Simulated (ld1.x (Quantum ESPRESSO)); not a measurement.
# Fe: PAW pseudisation with PBE, scalar-relativistic reference atom.

* Element: iron (Fe)
* Generator: ld1.x (Quantum ESPRESSO) 7.5
* Type: PAW
* Functional: PBE
* Relativity: scalar-relativistic
* Frozen core: [Ne] 3s2
* Valence charge: 14
* Reference configuration: 3p6 3d6 4s1 4p0 (charge +1)
* Partial waves: 4s (bound): rcut 1.75, rcutus 2.00 bohr; 4s channel at -0.6 Ry: rcut 1.75, rcutus 2.00 bohr; 3p (bound): rcut 1.25, rcutus 1.35 bohr; 4p (bound, empty): rcut 1.25, rcutus 1.35 bohr; 3d (bound): rcut 1.50, rcutus 1.60 bohr; 3d channel at 3.55 Ry: rcut 1.50, rcutus 1.60 bohr
* Local potential: all-electron potential smoothed inside 1.30 bohr (lloc = -1)
* Core correction: Bessel-smoothed model core inside 1.40 bohr
* Augmentation charge: PSQ, radius 1.05 bohr

All-electron outer shells of the reference configuration (PBE, scalar-relativistic, ld1.x):

```
shell  level (eV)  outermost node (bohr)  outermost maximum (bohr)
   3s     -102.54                   0.33                      0.70
   3p      -68.58                   0.30                      0.72
   3d      -15.96                      –                      0.71
   4s      -12.33                   1.00                      2.29
   4p       -7.34                   1.09                      2.83
```

Calculated quality:

```json
{
  "Cutoffs needed": "55 Ry and 90 Ry (the cutoffs (Ry, on a coarse ladder) from which the occupation-weighted sum of valence levels, in a spherical-Bessel basis at the reference potential, stays within 10 and 1 mRy of its value at 400 Ry)",
  "Ghost test": "ghost state, extra bound levels that the all-electron valence spectrum of the same l lacks: s at -78.6 eV; a true bound ghost makes a file unfit for plane-wave use (spherical-Bessel basis up to 400 Ry, 20 bohr box)",
  "Configuration tests": "test run stopped at test 1 of 7 (negative rho)",
  "Lowest eigenvalue of the overlap operator": "0.18 (p channel)",
  "Density cutoff estimated by the generator": "453 Ry"
}
```

Generation and tests took about 0.89 s on one core of a shared server CPU.
